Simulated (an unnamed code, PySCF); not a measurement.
System: BH, net charge 0, triplet state. 
Coordinates optimised at B3LYP-D3(BJ)/def2-TZVP (unnamed code):
```
B
H 1 1.1920
```
Charge 0, spin multiplicity 3.

Total electronic energies in hartree. Frozen core in correlated methods unless marked; unrestricted references for open shells; no spin-orbit coupling. No relativistic terms. CBS marks a two-point X^-3 extrapolation of the correlation energy; Hartree-Fock from the larger set (for Q and 5 zeta extrapolated as (X+1)exp(-9√X)).

```tsv
level	program	energy (Eh)
HF/STO-3G	unnamed code	[?]
revPBE-D3(BJ)/def2-TZVPD	unnamed code + dftd3	-25.25014
revPBE/def2-TZVPD	unnamed code	-25.24932
TPSSh-D4/def2-TZVPD	PySCF + dftd4	-25.26331
CAM-B3LYP-D3(BJ)/def2-TZVPD	unnamed code + dftd3	[?]
B2GP-PLYP/def2-TZVPD	unnamed code	[?]
SCS-MP2/cc-pVQZ	unnamed code	-25.17367
CCSD(T)/6-31G*	unnamed code	-25.15421
CCSD(T)/CBS(cc-pVQZ,cc-pV5Z)	unnamed code	-25.1885
```

Task: What belongs in the gaps?

Result: 
- HF/STO-3G, energy (Eh): -24.75061
- CAM-B3LYP-D3(BJ)/def2-TZVPD, energy (Eh): -25.23195
- B2GP-PLYP/def2-TZVPD, energy (Eh): -25.21721
